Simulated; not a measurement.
Born–Oppenheimer molecular dynamics of C$_{3}$H$_{10}$N$_{2}$Si (16 atoms, charge 0, multiplicity 1). It starts at the highest image of a converged band. Of that band: Neighbouring images differ by up to 1.9 eV, so the band resolves the path poorly. A vibrational analysis at the climbing image gives one clearly imaginary mode, 1050i cm⁻¹: a first-order saddle point.

The calculation used an electronic-structure code, RKS B3LYP-D4/6-31G.

```
ensemble                      : NVE (velocity Verlet)
time step                     : 0.5 fs
steps asked                   : 109
starting velocities drawn for : 100 K
seed                          : 5730
```

First frame:

```xyz
16
Properties=species:S:1:pos:R:3
N -1.166 -1.693 -0.015
C -0.073 -0.810 -0.254
C 1.298 -1.215 0.346
C 1.746 0.203 0.774
N -0.156 0.577 0.353
Si -0.908 2.018 -0.400
H -1.392 -1.879 0.953
H -1.968 -1.629 -0.626
H 0.025 -0.686 -1.339
H 1.927 -1.730 -0.387
H 1.179 -1.875 1.212
H 2.302 0.738 -0.016
H 0.502 0.656 1.281
H -0.336 3.227 0.276
H -0.599 2.058 -1.876
H -2.405 2.019 -0.238
```

(1) What does the run give?

(2) What happens to the structure?

(3) How do temperature and energy run in time?

Answers

(1) All steps were run.

| Property | Result |
| --- | --- |
| steps done | 109 |
| time covered | 54.5 fs |
| mean temperature over the second half | 180 K |
| spread of the potential energy over the second half | 2.2 meV per atom |
| mean potential energy of the second half above the start | -9.0 meV per atom |

The conserved energy stayed within 0.06 meV per atom of its start (net change 0.018 meV per atom), so the integration is sound. The kinetic energy rose, since the run started high on the potential surface and went downhill. A run of 0.054 ps of so small a system gives no equilibrium averages. The orbitals stay closed-shell, which can raise the energy where a bond breaks towards radicals; this wasn't checked here. Limits of this set-up: no polarisation functions.

(2) Between its relaxed ends the band would form N5–H13 and break C4–H13. These pairs go: N5–H13 1.14 → 1.04 Å, C4–H13 1.42 → 2.19 Å. In the last frame they stand as after the step (other bonds may differ from the relaxed reactants and products). It ends as one piece, C3H10N2Si. Pairs count as bonded within 1.25 times the sum of covalent radii (0.12 Å more for H–H). This is one draw of velocities; another would differ in detail.

(3) 
```json
{"time (fs)": "0.0", "T (K)": "100", "potential energy less start (eV)": "0.000", "conserved less start (meV/atom)": "0.00"}
{"time (fs)": "4.5", "T (K)": "49", "potential energy less start (eV)": "0.092", "conserved less start (meV/atom)": "0.04"}
{"time (fs)": "9.0", "T (K)": "53", "potential energy less start (eV)": "0.085", "conserved less start (meV/atom)": "0.03"}
{"time (fs)": "13.5", "T (K)": "62", "potential energy less start (eV)": "0.069", "conserved less start (meV/atom)": "0.03"}
{"time (fs)": "18.0", "T (K)": "76", "potential energy less start (eV)": "0.043", "conserved less start (meV/atom)": "0.04"}
{"time (fs)": "22.5", "T (K)": "149", "potential energy less start (eV)": "-0.089", "conserved less start (meV/atom)": "0.03"}
{"time (fs)": "27.0", "T (K)": "190", "potential energy less start (eV)": "-0.163", "conserved less start (meV/atom)": "0.03"}
{"time (fs)": "31.5", "T (K)": "214", "potential energy less start (eV)": "-0.206", "conserved less start (meV/atom)": "0.02"}
{"time (fs)": "36.0", "T (K)": "169", "potential energy less start (eV)": "-0.124", "conserved less start (meV/atom)": "0.04"}
{"time (fs)": "40.5", "T (K)": "186", "potential energy less start (eV)": "-0.155", "conserved less start (meV/atom)": "0.02"}
{"time (fs)": "45.0", "T (K)": "179", "potential energy less start (eV)": "-0.144", "conserved less start (meV/atom)": "0.01"}
{"time (fs)": "49.5", "T (K)": "155", "potential energy less start (eV)": "-0.100", "conserved less start (meV/atom)": "0.01"}
{"time (fs)": "54.0", "T (K)": "190", "potential energy less start (eV)": "-0.163", "conserved less start (meV/atom)": "0.00"}
```

The run took 9.4 min on 1 thread of Arm Neoverse V2, with other jobs on the host, peak memory 0.2 GiB.
